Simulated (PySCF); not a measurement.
**One molecule, many functionals**

Compound: C₃H₁₂Si₂.
SMILES: `CCC[SiH2][SiH3]`

Linear-response calculations in the def2-SVPD basis (PySCF; singlets by full response, triplets Tamm–Dancoff, core orbitals frozen in the response; HF means time-dependent Hartree–Fock). 'Strongest' is the level of largest summed f among the singlets computed (10 roots, of which the last may lack a degenerate partner); it can jump between rows when another state enters that window. S1 is the lowest singlet of each run and needn't be the same state throughout; f(S1) is that of one state. One conformer (not necessarily the lowest) at the PBE0-D3(BJ)/def2-SVP geometry, without solvent, vibrations or thermal averaging.

```csv
functional,kind,S1 (eV),f(S1),strongest (eV),T1 (eV),HOMO (eV),gap (eV),"ionisation energy, ΔSCF (eV)"
LDA,LDA,6.38,0.024,7.06,5.88,-6.91,6.10,9.64
PBE,GGA,6.48,0.029,7.13,5.85,-6.84,6.22,9.53
B3LYP,"global hybrid, 20% exact exchange",6.87,0.037,7.55,6.18,-7.76,7.72,9.80
PBE0,"global hybrid, 25% exact exchange",6.97,0.040,7.72,6.13,-7.96,8.11,9.81
BHandHLYP,"global hybrid, 50% exact exchange",7.31,0.049,8.06,6.45,-8.98,9.88,9.93
wB97X-D,range-separated hybrid,7.18,0.042,8.08,6.35,-9.76,11.61,9.93
LC-wPBE,range-separated hybrid,7.44,0.044,8.41,6.41,-10.54,12.66,10.09
HF,Hartree–Fock,7.83,0.064,8.78,6.58,-10.59,13.12,not settled
```

Q: What does CAM-B3LYP (range-separated hybrid) give?

A: S1 (eV) 7.16, f(S1) 0.042, strongest (eV) 7.96, T1 (eV) 6.35, HOMO (eV) -9.24, gap (eV) 10.28, ionisation energy, ΔSCF (eV) 9.97. S1 runs from 6.38 eV (LDA) to 7.83 eV (HF), a spread of 1.45 eV, while the orbital gap spreads over 7.0 eV. Along PBE (0%), B3LYP (20%), PBE0 (25%), BHandHLYP (50%), HF (100%) S1 rises with the share of exact exchange. −ε(HOMO) comes closest to its own ΔSCF ionisation energy with wB97X-D (-0.17 eV) and misses most with LDA (-2.73 eV). 'Not settled' means that the ion's SCF failed to converge or may have ended in another state than the lowest.

Cost: 9 timed runs behind this (inputs of 17 atoms) took 25 s to 2.2 min of wall time each (median 1.7 min), on one thread of Arm Neoverse V2. Of these: TDDFT HF/def2-SVPD, 25 s; TDDFT B3LYP/def2-SVPD, 92 s; TDDFT wB97X-D/def2-SVPD, 93 s; TDDFT CAM-B3LYP/def2-SVPD, 1.7 min; TDDFT LC-wPBE/def2-SVPD, 2 min; TDDFT PBE/def2-SVPD, 2.2 min. The times give a sense of scale, and aren't a controlled comparison. The hosts were shared with other jobs, which can slow a run.
